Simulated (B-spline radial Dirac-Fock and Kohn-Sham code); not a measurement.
## Cf⁷⁸⁺: scattering cross sections and density moments

System: the Cf⁷⁸⁺ ion, 1s2 2s2 2p6 3s2 3p6 3d2.

Model: Dirac-Fock orbitals of the configuration average with a finite nucleus. Program: a radial finite-basis atomic code.

* Sum of ⟨r⟩: 1.684 bohr
* Sum of ⟨r²⟩: 0.2118 bohr²
* Sum of ⟨1/r⟩: 632.70 per bohr
* Langevin diamagnetic susceptibility: -0.168 × 10⁻⁶ cm³/mol
* Lamb shielding (α²/3)Σ⟨1/r⟩: 11230 ppm

Coherent scattering is the Thomson cross section weighted by f₀², without anomalous dispersion; incoherent scattering is Klein-Nishina weighted by S. The Lamb formula is the non-relativistic shielding expression. Electron correlation is left out. A dash stands where the photon energy is too low for the impulse approximation behind that column.

| hν (keV) | coherent (b) | incoherent (b) | incoherent per electron (b) |
| --- | --- | --- | --- |
| 1 | 266.0 | – | – |
| 10 | 253.2 | – | – |
| 17.4793 | 229.9 | – | – |
| 30 | 180.8 | – | – |
| 50 | 116.1 | – | – |
| 100 | 50.98 | 5.308 | 0.265 |
| 500 | 3.872 | 5.163 | 0.258 |
| 1000 | 1.078 | 4.021 | 0.201 |

Incoherent scattering overtakes coherent scattering between 100 and 500 keV.

Values without a named source are computed, but for edge energies of neutral atoms, which are taken from tables.
